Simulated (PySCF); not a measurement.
Ranking problems on computed properties.

Each SMILES stands for a single optimised conformer of the isolated species, non-relativistic unless stated. Electronic properties by PySCF.

Dipoles, sizes and rotational constants follow the conformer. The torsions of the flexible species, by atom-mapped SMILES:
- `[O:1]=[C:2]([F:3])[CH2:4][C:5](=[O:6])[F:7]`: O1–C2–C4–C5 0°, C2–C4–C5–O6 110°
- `[CH3:1][c:2]1[n:3][c:4]([CH:5]2[CH2:6][CH2:7]2)[n:8][o:9]1`: N3–C4–C5–C6 -35°
- `[CH3:1][CH2:2][Si@@H:3]([F:4])[CH2:5]/[CH:6]=[CH:7]/[F:8]`: C1–C2–Si3–F4 60°, C2–Si3–C5–C6 64°, Si3–C5–C6–C7 -111°
- `[CH2:1]=[C:2]1[CH2:3][C@H:4]1[C:5]([F:6])([F:7])[F:8]`: C3–C4–C5–F6 32°
- `[H]/[N:6]=[CH:5]\[C:3]([O:2][CH3:1])=[O:4]`: C1–O2–C3–O4 0°, O2–C3–C5–N6 179°
- `[CH:1]#[C:2][C@@H:3]1[S:4][S:5][C@H:6]1[O:7][CH3:8]`: S5–C6–O7–C8 -71°
- `[CH3:1][C:2]([CH3:3])=[N:4][NH2:5]`: H–N5–N4–C2 -25°, H–N5–N4–C2 -157°
- `[NH2:1][NH:2][CH:3]1[CH2:4][CH2:5]1`: N1–N2–C3–C4 -149°, H–N1–N2–C3 -77°, H–N1–N2–C3 41°
- `[CH2:1]=[N:2][C@@H:3]1[CH:4]=[CH:5][C@H:6]1[NH:7][CH:8]=[O:9]`: C1–N2–C3–C4 134°, C5–C6–N7–C8 -158°, C6–N7–C8–O9 3°
- `[CH3:1][O:2][c:3]1[cH:4][c:5]([CH3:6])[cH:7][n:8][n:9]1`: C1–O2–C3–C4 180°
- `[O:1]=[C:2]([OH:3])[c:4]1[cH:5][n:6][cH:7][n:8]1[SiH3:9]`: O1–C2–C4–C5 180°, H–O3–C2–O1 0°
- `[CH3:1][O:2][c:3]1[n:4][cH:5][cH:6][n:7][c:8]1[CH3:9]`: C1–O2–C3–N4 0°
- `[CH3:1][c:2]1[n:3][nH:4][c:5]([CH:6]=[O:7])[c:8]1[CH3:9]`: N4–C5–C6–O7 0°

(1) Rank by HOMO–LUMO gap, lowest first (CAM-B3LYP/def2-SVPD at GFN2-xTB geometries).
A. `O=C(F)CC(=O)F`
B. `C=C1C[C@H]1C(F)(F)F`
C. `CC[Si@@H](F)C/C=C/F`
D. `Cc1nc(C2CC2)no1`

(2) By how much do the two ends of that ranking differ?

(3) Rank by electronic spatial extent ⟨r²⟩ about the centre of nuclear charge, highest first (CAM-B3LYP/def2-SVPD at GFN2-xTB geometries).
A. `C=C1[C@@H](F)[C@@H](F)[C@H]1F`
B. `[H]/N=C\C(=O)OC`
C. `O=C(F)CC(=O)F`
D. `CC[Si@@H](F)C/C=C/F`
E. `CC(C)=NN`
F. `C#C[C@@H]1SS[C@H]1OC`

(4) Rank by lowest triplet excitation (Tamm–Dancoff), highest first (TDA CAM-B3LYP/def2-SVPD at GFN2-xTB geometries).
A. `C#C[C@@H]1SS[C@H]1OC`
B. `[H]/N=C\C(=O)OC`
C. `Cc1nc(C2CC2)no1`
D. `C=N[C@@H]1C=C[C@H]1NC=O`
E. `C1(CC1)NN`
F. `CC[Si@@H](F)C/C=C/F`
G. `O=C(F)CC(=O)F`

(5) Give the two extremes of that set in kJ/mol.

(6) Rank by dipole moment, lowest first (CAM-B3LYP/def2-SVPD at GFN2-xTB geometries).
A. `C#C[C@@H]1SS[C@H]1OC`
B. `NNC1CC1`
C. `C=N[C@@H]1C=C[C@H]1NC=O`
D. `COc1cc(C)cnn1`
E. `C=C1C[C@H]1C(F)(F)F`

(7) Rank by static isotropic polarisability, highest first (CAM-B3LYP/def2-SVPD at GFN2-xTB geometries).
A. `COc1nccnc1C`
B. `CC[Si@@H](F)C/C=C/F`
C. `C#C[C@@H]1SS[C@H]1OC`
D. `[H]/N=C\C(=O)OC`
E. `O=C(F)CC(=O)F`
F. `C=C1[C@@H](F)[C@@H](F)[C@H]1F`
G. `O=C(O)c1cncn1[SiH3]`

(8) Rank by lowest singlet excitation, lowest first (TDDFT CAM-B3LYP/def2-SVPD at GFN2-xTB geometries).
A. `NNC1CC1`
B. `CC(C)=NN`
C. `CC1=NNC(C=O)=C1C`
D. `COc1cc(C)cnn1`

Answers

(1) C (9.48 eV), D (9.65 eV), B (10.13 eV), A (11.19 eV).

(2) By 1.71 eV, between `O=C(F)CC(=O)F` and `CC[Si@@H](F)C/C=C/F`.

(3) D (1732 bohr²), F (1380 bohr²), A (849 bohr²), C (746 bohr²), B (614 bohr²), E (473 bohr²).

(4) E (6.15 eV), G (5.39 eV), C (4.56 eV), F (4.24 eV), D (3.98 eV), B (3.52 eV), A (2.26 eV).

(5) `C#C[C@@H]1SS[C@H]1OC`: 218 kJ/mol; `NNC1CC1`: 594 kJ/mol.

(6) B (1.93 D), A (2.55 D), E (2.71 D), D (3.11 D), C (3.37 D).

(7) C (101.1 au), G (91.2 au), A (88.2 au), B (85.7 au), F (59.6 au), D (51.4 au), E (42.2 au).

(8) D (3.88 eV), C (3.98 eV), B (5.92 eV), A (6.35 eV).

Time and hardware: 14 timed runs behind this (TDDFT CAM-B3LYP/def2-SVPD; inputs of 9 to 18 atoms) took 19 s to 3 min of wall time each (median 77 s), on one thread of various Arm Neoverse and Intel Xeon processors (where recorded). Some hosts were shared, so the times are rough.
